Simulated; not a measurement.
Th2+, 88 electrons, occupied as [Hg] 5f1 6p5.75 6d1 7d0.25 (fractional occupations, a model configuration). All-electron calculation, scalar-relativistic Kohn-Sham, SCAN, spin-polarised, spherical densities, finite nucleus; open shells are filled with parallel spins first (spin-orbit coupling, left out, can overturn this in heavy ions); meta-GGA in the generalised Kohn-Sham scheme; Fermi nuclear charge, rms radius 5.7848 fm. Program: a radial shooting solver on a logarithmic mesh with Libxc functionals.

Normalised radial functions P(r) = r R(r), r in bohr:

| r | 5f up |
|---|---|
| 0.0006583 | 0.0000 |
| 0.0009212 | 0.0000 |
| 0.001289 | 0.0000 |
| 0.001804 | 0.0000 |
| 0.002504 | 0.0000 |
| 0.003504 | 0.0000 |
| 0.004904 | 0.0000 |
| 0.006862 | 0.0000 |
| 0.009602 | 0.0001 |
| 0.01344 | 0.0003 |
| 0.0188 | 0.0009 |
| 0.02631 | 0.0027 |
| 0.03652 | 0.0080 |
| 0.05111 | 0.0223 |
| 0.07152 | 0.0567 |
| 0.1001 | 0.1263 |
| 0.14 | 0.2364 |
| 0.196 | 0.3514 |
| 0.2742 | 0.3715 |
| 0.3837 | 0.1903 |
| 0.5327 | -0.1778 |
| 0.7454 | -0.5834 |
| 1.043 | -0.8036 |
| 1.46 | -0.7715 |
| 2.043 | -0.5735 |
| 2.858 | -0.3330 |
| 4 | -0.1420 |
| 5.597 | -0.0400 |
| 7.77 | -0.0066 |
| 10.87 | -0.0004 |
| 15.21 | 0.0000 |
| 21.29 | 0.0000 |

5f up: eigenvalue -15.470 eV, 1 radial node at r = 0.461 bohr, <r> = 1.63 bohr, 90 % of the charge inside 2.66 bohr.

Empty levels of this run are not shown, since the potential may be unsettled where no density lies.

Run time: the calculation behind this needed 0.28 s of wall time on one thread (processor not recorded).
